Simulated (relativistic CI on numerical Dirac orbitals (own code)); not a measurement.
# Sensitivity of the levels of Cn⁷⁷⁺ to α and to the nuclear radius

Computed by Dirac-Coulomb-Breit CI, KLI orbitals optimised for each configuration, derivatives by finite differences, unscaled Slater integrals, QED left out (own radial code, finite nucleus).

Configurations in the expansion (outside the closed core [Ar] 3d10): 4s²4p⁵, 4s²4p⁴4d, 4s4p⁶, 4s²4p³4d², 4s²4p⁴4f, 4s4p⁵4d, 4s²4p³4f², 4s4p⁵4f. Levels of other configurations are missing.

With x = (α/α₀)² − 1 an excitation energy changes as ω = ω₀ + qx; K = 2q/ω₀ is the relative enhancement. Terms are leading LS components, so labels can repeat. The field-shift factor is F = δν/δ⟨r²⟩ for the transition from the lowest level.

Lowest level 4s²4p⁵ ²P°3/2.

```tsv
Level	ω₀ (cm⁻¹)	q (cm⁻¹)	F (GHz/fm²)
4s²4p⁴4d ²D3/2	2418943	217300	537
4s²4p⁴4d ⁴D5/2	2473323	226500	538
4s²4p⁴4d ⁴P1/2	2479154	226400	499
4s²4p⁴4d ²F7/2	2485731	214800	528
4s²4p⁴4d ²D3/2	2621474	227900	545
4s²4p⁴4d ²F7/2	3768226	1.633e+06	923
4s²4p⁴4d ⁴F9/2	3778855	1.632e+06	918
4s²4p⁴4d ²P1/2	3861400	1.653e+06	796
4s²4p⁴4d ²D5/2	3979040	1.641e+06	953
4s²4p⁴4d ²P3/2	4071480	1.657e+06	932
4s²4p⁴4d ²D5/2	4121297	1.662e+06	902
4s²4p³4d² ⁴F°3/2	4880074	471700	980
4s²4p³4d² ²F°5/2	4937556	479400	959
```

At this charge energies of transitions that change n are usually good to better than 1 %, and those within a shell (Δn = 0) to a few per cent.

Task: Which transition from the lowest level has the largest |K|?

Result: 4s²4p⁴4d ²F7/2 at 3768226 cm⁻¹, K = 0.867.
